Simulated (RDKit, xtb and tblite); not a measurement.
Conformational energy of SMILES CCC[SiH2]S (C3H10SSi). Scanned: dihedral C1–C2–C3–Si4 and dihedral C2–C3–Si4–S5; all other coordinates were relaxed at GFN2-xTB. Points at φ and −φ are mirror images. Heavy atoms are numbered in the order of the SMILES CCC[SiH2]S, hydrogens after them in the order of the atoms that carry them; the mirror image has the same energies with the sign of each dihedral reversed.

GFN2-xTB (xtb and tblite); MMFF94 // GFN2-xTB (RDKit); UFF // GFN2-xTB (RDKit).

Energies in kcal/mol at chosen points (x: dihedral C1–C2–C3–Si4 (°); y: dihedral C2–C3–Si4–S5 (°)), relative to x = 180, y = 180:

```csv
method,"(-150, 0)","(-60, 60)","(120, 180)","(30, 60)","(-60, 90)","(120, -90)","(90, -90)"
GFN2-xTB,2.7,1.6,2.5,2.4,0.8,3.6,2.0
MMFF94,6.2,4.6,3.6,6.2,2.7,4.2,2.2
UFF,6.0,3.9,4.3,5.6,1.9,5.3,2.6
```

MMFF94 has few fitted parameters for silicon.
